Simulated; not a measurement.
Computed with an electronic-structure code on PBE0-D4/def2-TZVP structures; ΔE is electronic, products minus reactants. CCSD(T)/CBS is the MP2 limit (def2-TZVPP, def2-QZVPP) plus CCSD(T) − MP2 in def2-TZVPP, frozen cores. DFT in def2-TZVPP. B3LYP here is the variant with VWN-RPA as its local correlation; programs differ in this. For Se outer-core shells are correlated without core-valence functions, which leaves a few kJ/mol of doubt a bond. Scalar relativity is left out up to krypton. One conformer a species, not always the lowest.

Reaction (ligand exchange at a Zn–C bond): `[CH3][Zn][CH](F)S` + `FC(F)(F)[SeH]` → `[CH3][Zn][Se]C(F)(F)F` + `FCS`

Question: Is it downhill or uphill in electronic energy at CCSD(T)/CBS, and by how much? (An estimate is asked.)

Answer: The calculation gave: Downhill: ΔE = -149.5 kJ/mol.

Question: What do these levels give: PBE-D4, PBE0-D4, B3LYP-D4, r2SCAN0-D4, ωB97M-V, PBE-QIDH, revPBE, r2SCAN0, HF/def2-SVP, MP2/def2-SVP, SCS-MP2/def2-TZVPP, MP2/CBS(def2)? (Best estimate.)

Answer: the program gave: PBE-D4 -134.4, PBE0-D4 -146.0, B3LYP-D4 -143.2, r2SCAN0-D4 -151.7, ωB97M-V -145.7, PBE-QIDH -151.6, revPBE -134.2, r2SCAN0 -151.5, HF/def2-SVP -177.9, MP2/def2-SVP -157.3, SCS-MP2/def2-TZVPP -146.7, MP2/CBS(def2) -151.4 kJ/mol.

Largest T1 diagnostic among the species: 0.014.

At CCSD(T), def2-SVP lies −3.3 kJ/mol from the extrapolated value and def2-TZVPP +5.3 kJ/mol. Leaving LDA and LC-ωPBE aside and taking each functional with its dispersion term where it has one, the values, not all of them listed here, spread over 24.0 kJ/mol, from BHLYP-D4 to revPBE-D4. LDA lies +4.0 kJ/mol from PBE without D4. From r2SCAN to r2SCAN0 (25 % exact exchange), in def2-TZVPP and without D4, ΔE moves by −8.9 kJ/mol.

Wall times of runs on species here (6 to 10 atoms): revPBE-D4/def2-TZVPP single point (4 runs), 1.1 to 6 s each on 2 to 4 threads; PBE0-D4/def2-TZVP vibrational analysis (4 runs), 38 s to 3.2 min each on 2 to 4 threads, plus one NVIDIA H100 GPU for one of the runs. They ran on various Arm Neoverse and Intel Xeon processors (where recorded). Some hosts and some GPUs were shared, so the times are rough. The program was a development build.
